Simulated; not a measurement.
The structure below was handed to an optimiser as a first guess. O4Si4, start arrangement: crown, atoms in the order Si-O-Si-O-Si-O-Si-O.

```xyz
8

Si     2.0131     0.0000     0.4201
O      1.4235     1.4235    -0.4201
Si     0.0000     2.0131     0.4201
O     -1.4235     1.4235    -0.4201
Si    -2.0131     0.0000     0.4201
O     -1.4235    -1.4235    -0.4201
Si     0.0000    -2.0131     0.4201
O      1.4235    -1.4235    -0.4201
```
Charge 0, spin multiplicity 1.

Calculation: PBE0/def2-SVP, restricted as run.

After 8 energy evaluations the energy has fallen by 276.8 kJ/mol and the network of the start is kept, and the end is planar, 8 bonds (4 O with 2 neighbours, 4 Si with 2 neighbours). The end point (D4h): first-order saddle, 50i cm⁻¹. The lowest imaginary mode moves mainly Si1, Si3, Si7, Si5.
Followed downhill from there, the structure relaxes by a further 9.41 kJ/mol and now the bonds are those of the previous point: three-dimensional, 8 bonds (4 O with 2 neighbours, 4 Si with 2 neighbours) (now against before: another conformation or arrangement). The end point (D2d): minimum.

Final geometry:
Distances (Å): Si1–O2 1.679, Si1–O8 1.679, O2–Si3 1.679, Si3–O4 1.679, O4–Si5 1.679, Si5–O6 1.679, O6–Si7 1.679, Si7–O8 1.679; angles (°): O2–Si1–O8 101.8, Si1–O2–Si3 159.4, O2–Si3–O4 101.8, Si3–O4–Si5 159.4, O4–Si5–O6 101.8, Si5–O6–Si7 159.4, O6–Si7–O8 101.8, Si1–O8–Si7 159.4.

The multiplicity was held at 1; other spin states were not compared, and one may lie lower. Bonds are judged by distance (1.2 times the sum of covalent radii, 1.32 for bridging hydrogen, 1.5 where pieces are held stiffly; atoms across a flat four-ring of two O, N, S or halogen bridges, and doubly bridged s-block atoms, are not joined).
